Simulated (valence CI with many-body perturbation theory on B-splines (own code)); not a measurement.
# Rn⁷¹⁺: E2, M1 decay

Calculated by relativistic CI+MBPT: five valence electrons over a frozen Dirac-Fock core [Ne], a basis of 11 s, 11 p, 10 d, 8 f, 5 g, 2 h functions for each j, with the one-electron correlation potential Σ1 (screened to all orders), the two-electron term Σ2, the three-electron term Σ3, Breit, model QED; selected single and double excitations, second order for the rest, scaled by the run's own slope (own B-spline code, finite nucleus).

No measured spectrum was set against this ion. As an estimate, large intervals hold to a few tenths of a per cent, small ones and those within an open d or f shell to about a per cent. Among the levels kept, up to 3200 cm⁻¹ of a level comes from second order outside the variational space, and about a tenth of that is noise between levels of different J, which matters for small intervals.

Lines 1 to 26 of 26 in falling wavelength, among levels below 2326.2 eV, chosen from the decays that carry over 1 % of a level's rate. Wavelengths and rates use the calculated energies. Electric multipoles are in the length gauge, E1 and E2 with the static RPA response of the core. S is in atomic units (e²a₀⁴ for E2 and M2, e²a₀⁶ for E3), for M1 in squared Bohr magnetons. Weak lines are less certain than strong ones. Lines between different terms over intervals too small for the method are left out, as are lines whose strength nearly cancels.

Levels are named by their leading jj configuration (3d3/2^4 stands for four electrons in 3d with j = 3/2), which in mixed levels can hold well under half, so a name can repeat and another be missing. Letters in brackets count levels of one name in rising energy.

| λ vac (nm) | Upper | Lower | Type | A (s⁻¹) | S (a.u.) |
| --- | --- | --- | --- | --- | --- |
| 7.561 | (3s^2 3p1/2 3p3/2 3d5/2) J=9/2 | (3s^2 3p1/2 3p3/2 3d3/2) J=7/2 | M1 | 2.52e+07 | 4.04e+00 |
| 1.776 | (3s^2 3p3/2^2 3d5/2) J=9/2 | (3s^2 3p1/2 3p3/2 3d5/2) J=7/2 [b] | M1 | 9.79e+08 | 2.03e+00 |
| 1.768 | (3s^2 3p1/2 3p3/2 3d5/2) J=7/2 [a] | (3s^2 3p1/2^2 3d5/2) J=5/2 | M1 | 2.02e+09 | 3.32e+00 |
| 1.731 | (3s^2 3p1/2 3p3/2 3d5/2) J=9/2 | (3s^2 3p1/2^2 3d5/2) J=5/2 | E2 | 6.85e+07 | 9.51e-04 |
| 1.727 | (3s^2 3p1/2 3p3/2 3d3/2) J=5/2 [a] | (3s^2 3p1/2^2 3d3/2) J=3/2 | M1 | 1.11e+09 | 1.27e+00 |
| 1.720 | (3s^2 3p3/2^2 3d5/2) J=7/2 | (3s^2 3p1/2 3p3/2 3d5/2) J=5/2 [a] | M1 | 1.69e+09 | 2.55e+00 |
| 1.718 | (3s^2 3p1/2 3p3/2^2) J=3/2 | (3s^2 3p1/2^2 3p3/2) J=3/2 | M1 | 3.46e+09 | 2.60e+00 |
| 1.718 | (3s^2 3p1/2 3p3/2^2) J=3/2 | (3s^2 3p1/2^2 3p3/2) J=3/2 | E2 | 3.83e+07 | 2.04e-04 |
| 1.716 | (3s^2 3p1/2 3p3/2 3d3/2) J=1/2 [a] | (3s^2 3p1/2^2 3d3/2) J=3/2 | M1 | 2.21e+09 | 8.30e-01 |
| 1.713 | (3s^2 3p3/2^2 3d5/2) J=5/2 [a] | (3s^2 3p1/2 3p3/2 3d5/2) J=3/2 [b] | M1 | 1.26e+09 | 1.40e+00 |
| 1.712 | (3s^2 3p3/2^3) J=3/2 | (3s^2 3p1/2 3p3/2^2) J=1/2 | M1 | 8.63e+08 | 6.41e-01 |
| 1.707 | (3s^2 3p3/2^2 3d5/2) J=7/2 | (3s^2 3p1/2 3p3/2 3d5/2) J=9/2 | M1 | 4.05e+08 | 5.98e-01 |
| 1.703 | (3s^2 3p3/2^2 3d5/2) J=9/2 | (3s^2 3p1/2 3p3/2 3d5/2) J=9/2 | M1 | 1.45e+09 | 2.65e+00 |
| 1.693 | (3s^2 3p1/2 3p3/2 3d3/2) J=7/2 | (3s^2 3p1/2^2 3d3/2) J=3/2 | E2 | 8.17e+07 | 8.12e-04 |
| 1.686 | (3s^2 3p1/2 3p3/2^2) J=5/2 | (3s^2 3p1/2^2 3p3/2) J=3/2 | M1 | 5.84e+08 | 6.22e-01 |
| 1.686 | (3s^2 3p1/2 3p3/2^2) J=5/2 | (3s^2 3p1/2^2 3p3/2) J=3/2 | E2 | 1.40e+08 | 1.02e-03 |
| 1.672 | (3s^2 3p3/2^2 3d5/2) J=7/2 | (3s^2 3p1/2 3p3/2 3d5/2) J=7/2 [a] | M1 | 1.11e+09 | 1.54e+00 |
| 1.668 | (3s^2 3p3/2^2 3d5/2) J=9/2 | (3s^2 3p1/2 3p3/2 3d5/2) J=7/2 [a] | M1 | 1.14e+09 | 1.96e+00 |
| 1.668 | (3s^2 3p3/2^3) J=3/2 | (3s^2 3p1/2 3p3/2^2) J=5/2 | M1 | 9.26e+08 | 6.37e-01 |
| 1.644 | (3s^2 3p1/2 3p3/2^2) J=1/2 | (3s^2 3p1/2^2 3p3/2) J=3/2 | M1 | 1.88e+09 | 6.18e-01 |
| 1.644 | (3s^2 3p1/2 3p3/2^2) J=1/2 | (3s^2 3p1/2^2 3p3/2) J=3/2 | E2 | 1.13e+08 | 2.42e-04 |
| 1.638 | (3s^2 3p3/2^3) J=3/2 | (3s^2 3p1/2 3p3/2^2) J=3/2 | M1 | 3.75e+09 | 2.44e+00 |
| 1.633 | (3s^2 3p3/2^2 3d5/2) J=5/2 [a] | (3s^2 3p1/2 3p3/2 3d5/2) J=5/2 [a] | M1 | 2.55e+08 | 2.47e-01 |
| 1.625 | (3s^2 3p3/2^2 3d5/2) J=5/2 [a] | (3s^2 3p1/2 3p3/2 3d5/2) J=3/2 [a] | M1 | 3.32e+08 | 3.17e-01 |
| 1.590 | (3s^2 3p3/2^2 3d5/2) J=5/2 [a] | (3s^2 3p1/2 3p3/2 3d5/2) J=7/2 [a] | M1 | 2.01e+09 | 1.80e+00 |
| 0.9979 | (3s 3p1/2^2 3d3/2^2) J=5/2 | (3s^2 3p1/2^2 3d3/2) J=3/2 | E2 | 1.42e+09 | 7.54e-04 |

Time and hardware: the calculation behind this took 2.7 min of wall time on one thread of Arm Neoverse V2. The host was shared with other jobs, which can slow a run.
